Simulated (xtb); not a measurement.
Input for xtb:
```
$ xtb mol.xyz --gfn 2 --uhf 2 --gbsa water --json

# file mol.xyz
5

I      2.20510000    -1.03010000     0.43950000
Si    -0.00000000     0.00000000    -0.00000000
I     -1.45120000    -1.62600000    -1.16910000
I     -1.04890000     0.64860000     2.14380000
I      0.29500000     2.00750000    -1.41410000
```

Problem. What does this run give for the dipole moment, total energy?

Solution. 
dipole moment: 0.00 D
total energy: -16.9734 Eh

Both values are for a triplet, set by `--uhf 2`, at the fixed tetrahedral geometry. This is an excited state: the ground state of SiI4 is a closed-shell singlet.
